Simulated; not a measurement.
Reactions of B$_{2}$F$_{3}$H, SMILES `FBB(F)F`.

Isolated molecules relaxed with PBE0-D4/def2-TZVP; ΔE leaves out vibrations. CCSD(T)/CBS adds triple-zeta CCSD(T) − MP2 to the extrapolated MP2 energy (def2 sets, frozen cores). This one scheme is used for every species. Functionals use def2-TZVPP. For Br, Se outer-core shells are correlated without core-valence functions, which leaves a few kJ/mol of doubt a bond. Scalar relativity is left out up to krypton. One conformer a species, not always the lowest.

```csv
reaction,CCSD(T)/CBS(def2) (kJ/mol)
`FBB(F)F` + `[AlH2][O]C[SiH3]` → `FBOC[SiH3]` + `F[B](F)[AlH2]`,-20
`FBB(F)F` + HBr → `FBBr` + `FBF`,?
`FBB(F)F` + `C#COCC` → `C#CB(F)F` + `CCOBF`,-312
`FBB(F)F` + `C#C[SeH]` → `C#C[Se]BF` + `FBF`,?
`FBB(F)F` + H₂O → `OBF` + `FBF`,-187
`FBB(F)F` + `O[SiH2][SiH3]` → `FBO[SiH2][SiH3]` + `FBF`,?
`FBB(F)F` + `C[SeH]` → `C[Se]BF` + `FBF`,-115
`FBB(F)F` + `NCO[SiH3]` → `NCBF` + `FB(F)O[SiH3]`,-225
`FBB(F)F` + NH₃ → `NB(F)F` + `BF`,-144
`FBB(F)F` + `O[SiH3]` → `FB(F)O[SiH3]` + `BF`,-164
```

Q: Fill in the missing values. (An estimate is asked.)

A: the program gave: `FBB(F)F` + HBr → `FBBr` + `FBF`: -123.6 kJ/mol; `FBB(F)F` + `C#C[SeH]` → `C#C[Se]BF` + `FBF`: -110.5 kJ/mol; `FBB(F)F` + `O[SiH2][SiH3]` → `FBO[SiH2][SiH3]` + `FBF`: -192.4 kJ/mol.

Largest T1 diagnostic: 0.014, for `FBB(F)F`.

Wall-clock times of runs on species here (2 to 11 atoms): PBE0-D4/def2-TZVPP single point (25 runs), 0.2 to 4.9 s each; PBE0-D4/def2-TZVP vibrational analysis (22 runs), 0.8 s to 3.6 min each. They ran on 2 to 4 threads of various AMD EPYC, Arm Neoverse and Intel Xeon processors (where recorded). Some hosts were shared with other jobs. The program was a development build.
